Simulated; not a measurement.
Input and output for the cluster Al₄B₂ (the lowest singlet isomer of a short search).

```yaml
crystal:
  periodic: [false, false, false]
  atoms:
    - {symbol: B, position_ang: [0.279411, 0.184990, 0.022380]}
    - {symbol: B, position_ang: [-0.711806, -0.342665, -0.937418]}
    - {symbol: Al, position_ang: [-0.205134, 0.115551, 2.202715]}
    - {symbol: Al, position_ang: [-1.983594, -1.109816, 0.521262]}
    - {symbol: Al, position_ang: [0.586287, 0.146934, -2.384387]}
    - {symbol: Al, position_ang: [2.021598, 1.447475, 0.495061]}
basis:
  gaussian: {orbitals: ANO-RCC-VTZP, fitting: {mean_field: def2-universal-jkfit}}
hamiltonian: {xc: {name: HF}}
correlation: {electrons: all}
scf: {omitted_lower_state_checks: [starts]}
relax: {f_tol: 0.001, max_steps: 3}
```

```sh
$ dft run in.yaml --threads 4 --pin off --events-out ev --progress --plain --max-ram 4787MiB
```

Shortened log:

```
Error: invalid value for `correlation`: name a method or an active space
```

DK, ANO-RCC and x2c sets are all-electron and run with scalar relativity unless a key says otherwise.

The calculation behind this (6 atoms in its input) lasted 0.05 s of wall time on 4 threads of Intel Xeon Platinum 8581C. The host was shared with other jobs. The program was a development build.
